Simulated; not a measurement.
The input (input.yaml):

```yaml
crystal:
  periodic: [false, false, false]
  atoms:
    - { symbol: B, position_ang: [0.20973, 0.116184, 0.322308] }
    - { symbol: O, position_ang: [-0.341856, -0.739917, 1.263442] }
    - { symbol: H, position_ang: [-1.135426, -1.184993, 0.906309] }
    - { symbol: H, position_ang: [1.286132, 0.609477, 0.654568] }
    - { symbol: H, position_ang: [-0.225198, 0.264082, -0.78785] }
    - { symbol: O, position_ang: [-0.846979, 2.010336, 1.750546] }
    - { symbol: Al, position_ang: [0.894907, 2.217187, 1.95351] }
    - { symbol: H, position_ang: [1.63004, 1.474675, 3.170887] }
    - { symbol: H, position_ang: [1.544135, 3.385945, 1.079641] }
    - { symbol: H, position_ang: [-1.113585, 1.141223, 2.151439] }
basis:
  gaussian: { orbitals: "6-31G*" }
hamiltonian:
  xc: pbe
  dispersion: d4
relax:
  f_tol: 0.03
  max_steps: 50
```

Command:

```bash
$ dft run input.yaml --threads 1 --pin off --max-ram 2048MiB --backend cpu --events-out ev --progress --plain --runs-dir out
```

Hardware: 1 thread of Arm Neoverse V2 (shared host).

Q: Roughly how long does this run take, and how much memory?

A: 43 s, with a peak of 0.14 GiB, for 17 ionic steps.
